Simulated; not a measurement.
All-electron atom: Pa4+ in [Rn] 5f1.

Calculated with a radial shooting solver on a logarithmic mesh with Libxc functionals: scalar-relativistic Kohn-Sham, BP86, spin-unpolarised, spherical densities, point nucleus.

Energy parts (hartree):
| part | energy |
|---|---|
| total | -27206.1674 |
| kinetic | 31894.4857 |
| electron-nucleus | -68659.6639 |
| Hartree | 10023.1953 |
| exchange-correlation | -464.1845 |

Orbitals (lengths in bohr, moments of r in powers of bohr; <r^-3> diverges for s and p1/2):
| orbital | occ. | eigenvalue (hartree) | <r^-3> | <1/r> |
|---|---|---|---|---|
| 1s | 2 | -4156.519 | - | 120.7 |
| 2s | 2 | -775.0345 | - | 28.41 |
| 2p | 6 | -646.0916 | 45400 | 23.82 |
| 3s | 2 | -195.9863 | - | 10.48 |
| 3p | 6 | -160.1091 | 10960 | 9.182 |
| 3d | 10 | -128.5559 | 1229 | 8.530 |
| 4s | 2 | -50.61861 | - | 4.565 |
| 4p | 6 | -38.89979 | 2864 | 4.023 |
| 4d | 10 | -26.95734 | 291.9 | 3.633 |
| 4f | 14 | -14.23740 | 64.76 | 3.287 |
| 5s | 2 | -12.23544 | - | 2.048 |
| 5p | 6 | -8.63676 | 667.7 | 1.768 |
| 5d | 10 | -4.80883 | 55.17 | 1.463 |
| 6s | 2 | -2.99568 | - | 0.8911 |
| 6p | 6 | -2.08656 | 120.6 | 0.7309 |
| 5f | 1 | -1.39904 | 5.624 | 0.9420 |
| 6d | 0 | -1.18159 | 7.427 | 0.5356 |
| 7s | 0 | -1.08686 | - | 0.4192 |
| 7p | 0 | -0.83068 | 29.38 | 0.3447 |

The highest occupied level is 5f at -38.070 eV. The density falls to 0.001 e/bohr^3 at r = 3.45 bohr. For comparison, the ionisation energy in NIST's Atomic Spectra Database is 44.3 eV (theoretical). In exact Kohn-Sham theory the highest level is minus the ionisation energy, but local and semilocal functionals leave it too shallow, through self-interaction and a potential that decays too fast; potentials with the right tail come closer.

Beside tabulated values, note that spin-unpolarised runs miss the spin-polarisation part of the exchange energy of open shells, and scalar-relativistic runs lack spin-orbit coupling.

Time and hardware: the run behind this needed 0.26 s of wall time on one thread (processor not recorded).
